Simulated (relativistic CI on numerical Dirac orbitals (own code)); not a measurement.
Method of calculation: Dirac-Coulomb-Breit CI, separate exchange-only KLI orbitals for each configuration, model QED (radiative potential, 1s self-energy scaled to tabulated hydrogen-like ionisation energies), unscaled Slater integrals (own radial code, finite nucleus).

The strongest absorption lines from the ground level of an ion, among the configurations computed and to levels below about 8860 eV (vacuum wavelength in Å, gf): 1.5397 (0.074), 1.9096 (0.0002), 4.3164 (1.8), 4.4633 (0.11).

(1) Which ion is it?
A. Hs XCIII
B. Hs XCV
C. Lv CIII
D. Hs XCVII

Results:

(1) B. Hs XCV has 14 electrons and the ground level 3s2.3p2 3P_0; the strongest line goes to 3s2.3p.3d 3D°_1. The pattern of lines fixes the number of electrons, and along that sequence the line energies rise steadily with the charge (about as its square where n changes within one kind of shell, about linearly where n is kept but much faster in heavy ions where fine structure, which grows about as Z⁴, sets the gap, and irregularly where shells cross), which fixes Z. Configurations outside the model, such as inner-shell arrays, can give stronger lines. At this charge energies of transitions that change n are usually good to better than 1 %, and those within a shell (Δn = 0) to a few per cent.

LS names give the leading component of a level, which can be under half, so a name can repeat, a term be missing and a line seem to break the LS rules.

The calculation behind this took 0.49 s on one thread (processor not recorded).
